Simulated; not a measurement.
Results of a calculation; reference values are marked as such.
The thulium ion Tm3+, configuration [Xe] 4f12 (the NIST ground configuration). Code: a radial shooting solver on a logarithmic mesh with Libxc functionals. Model: scalar-relativistic Kohn-Sham, LDA (Slater exchange, VWN5 correlation), spin-polarised, spherical densities, finite nucleus; open shells are filled with parallel spins first (spin-orbit coupling, left out, can overturn this in heavy ions); Fermi nuclear charge, rms radius 5.2256 fm.

Radial electron density D(r) = 4 pi r^2 rho(r):

| r (bohr) | D(r) (e/bohr) | spin D(r) |
|---|---|---|
| 0.001123 | 6.788 | -8.36e-07 |
| 0.00151 | 10.73 | -0.00000132 |
| 0.002014 | 16.46 | -0.00000201 |
| 0.002687 | 24.67 | -0.00000299 |
| 0.003612 | 36.18 | -0.00000434 |
| 0.004817 | 50.35 | -0.00000598 |
| 0.006425 | 66.33 | -0.00000783 |
| 0.008639 | 81.74 | -0.00000986 |
| 0.01152 | 91.48 | -0.0000124 |
| 0.01537 | 92.50 | -0.0000187 |
| 0.02066 | 86.15 | -0.0000407 |
| 0.02756 | 82.73 | -0.000111 |
| 0.03675 | 93.79 | -0.000299 |
| 0.04941 | 116.3 | -0.000626 |
| 0.06591 | 123.9 | -0.0000524 |
| 0.0879 | 105.8 | 0.00830 |
| 0.1182 | 95.30 | 0.0559 |
| 0.1576 | 110.1 | 0.227 |
| 0.2102 | 99.27 | 0.679 |
| 0.2827 | 59.42 | 1.54 |
| 0.377 | 55.88 | 2.48 |
| 0.5028 | 61.17 | 2.84 |
| 0.6707 | 39.42 | 2.33 |
| 0.9017 | 20.01 | 1.41 |
| 1.203 | 12.59 | 0.627 |
| 1.604 | 6.418 | 0.175 |
| 2.157 | 1.766 | 0.0213 |
| 2.876 | 0.2357 | 0.000196 |
| 3.836 | 0.01246 | -0.000124 |
| 5.158 | 0.0001937 | -0.00000559 |

D(r) has 4 maxima, at r = 0.0137, 0.0618, 0.172, 0.464 bohr, and minima at 0.0263, 0.112, 0.329 bohr, inside which lie 1.92, 11.08, 29.60 electrons.

Run time: the calculation behind this took 0.36 s of wall time on one thread of Arm Neoverse N1. The host was shared with other jobs.
